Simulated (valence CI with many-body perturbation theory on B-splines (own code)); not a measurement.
Results of a calculation; reference values are marked as such.
## Energy levels of Cf XLIX

Level of theory: relativistic CI+MBPT: four valence electrons over a frozen Dirac-Fock core [Kr] 4d10, a basis of 8 s, 8 p, 9 d, 9 f, 6 g, 3 h, 2 i functions for each j, with the one-electron correlation potential Σ1, the two-electron term Σ2, the three-electron term Σ3, Breit, model QED; selected CI, second order for the rest, scaled by the run's own slope (own B-spline code, finite nucleus).

The last digits are not significant, and no measured levels were compared; by estimate large intervals hold to a few tenths of a per cent, small ones and those within an open d or f shell to about a per cent. Core correlation moves these levels by up to 11000 cm⁻¹, and in measured spectra 5 to 20 % of such shifts remained as error; rates that hang on mixing are uncertain with them. Only levels of the ground parity were solved; by the run's estimate the other parity begins above the list, which can be wrong where configurations are misplaced.

Levels 46 to 63 of 63, with energies above the lowest level, (4f5/2^4) J=4. "Leading %" is the weight of the configuration and term that name the level; weights of strongly mixed levels are sums over their largest components and can fall short. In the jj column 3d3/2^4 stands for four electrons in 3d with j = 3/2.

```tsv
No.	Configuration	Term	J	E (eV)	Leading %	g	Second component	Leading jj
46	4f⁴	³H	5	53.765	37	1.096	16 % 4f⁴ ³G	4f5/2^2 4f7/2^2 (83 %)
47	4f⁴	³G	4	54.352	54	1.010	21 % 4f⁴ ³H	4f5/2^2 4f7/2^2 (93 %)
48	4f⁴	⁵D	2	54.387	41	1.162	25 % 4f⁴ ³F	4f5/2^2 4f7/2^2 (89 %)
49	4f⁴	³G	3	54.458	44	0.975	28 % 4f⁴ ³F	4f5/2^2 4f7/2^2 (89 %)
50	4f⁴	⁵D	3	55.054	34	1.163	32 % 4f⁴ ³F	4f5/2^2 4f7/2^2 (86 %)
51	4f⁴	¹L	8	55.815	51	1.047	45 % 4f⁴ ³K	4f5/2^2 4f7/2^2 (98 %)
52	4f⁴	⁵D	0	56.372	56		25 % 4f⁴ ¹S	4f5/2^2 4f7/2^2 (93 %)
53	4f⁴	³K	7	56.898	60	1.060	35 % 4f⁴ ³I	4f5/2^2 4f7/2^2 (92 %)
54	4f⁴	³K	7	58.951	49	1.052	32 % 4f⁴ ⁵I	4f5/2 4f7/2^3 (88 %)
55	4f⁴	³H	5	59.573	45	1.039	25 % 4f⁴ ³G	4f5/2^2 4f7/2^2 (83 %)
56	4f⁴	³F	3	59.682	34	1.054	25 % 4f⁴ ³D	4f5/2^2 4f7/2^2 (87 %)
57	4f⁴	¹I	6	60.004	42	1.037	31 % 4f⁴ ³I	4f5/2^2 4f7/2^2 (90 %)
58	4f⁴	⁵I	8	60.607	44	1.087	24 % 4f⁴ ¹L	4f5/2 4f7/2^3 (90 %)
59	4f⁴	³G	4	60.629	33	1.044	25 % 4f⁴ ³F	4f5/2^2 4f7/2^2 (87 %)
60	4f⁴	³P	2	61.579	38	1.152	26 % 4f⁴ ³D	4f5/2^2 4f7/2^2 (83 %)
61	4f⁴	³P	1	62.420	51	1.129	33 % 4f⁴ ³D	4f5/2^2 4f7/2^2 (83 %)
62	4f⁴	³G	4	63.819	44	1.026	21 % 4f⁴ ³H	4f5/2 4f7/2^3 (64 %)
63	4f⁴	³F	2	64.854	39	1.176	28 % 4f⁴ ³P	4f5/2 4f7/2^3 (75 %)
```

Where two levels of one J and parity lie close, their mixing, g and order are uncertain.

Cost: the run behind this needed 3.6 min on one thread of Intel Xeon at 2.3 GHz. The host was shared with other jobs, which can slow a run.
